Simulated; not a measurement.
Someone proposes this structure and relaxes it. BH2(OH), start shape: T-shaped, trans H/H.

```xyz
5

B     -0.6814     0.0000    -0.1758
H     -0.6814     0.0000     0.9731
H     -0.6814     0.0000    -1.3247
O      0.8171     0.0000    -0.1758
H      1.2271     0.0000     0.7033
```
Charge 0, spin multiplicity 1.

Q: Describe the outcome of relaxing it with PBE/def2-TZVP, restricted.

A: After 9 energy evaluations the energy has fallen by 39.7 kcal/mol and the intended bonds are there, in a shape that is trigonal planar. The end point (Cs): minimum.

Final distances B1–H2 1.208 Å, B1–H3 1.202 Å, B1–O4 1.359 Å; angles at B1 116, 121, 123°.

Bonds are judged by distance (1.2 times the sum of covalent radii, 1.32 for bridging hydrogen, 1.5 where pieces are held stiffly; atoms across a flat four-ring of two O, N, S or halogen bridges, and doubly bridged s-block atoms, are not joined).
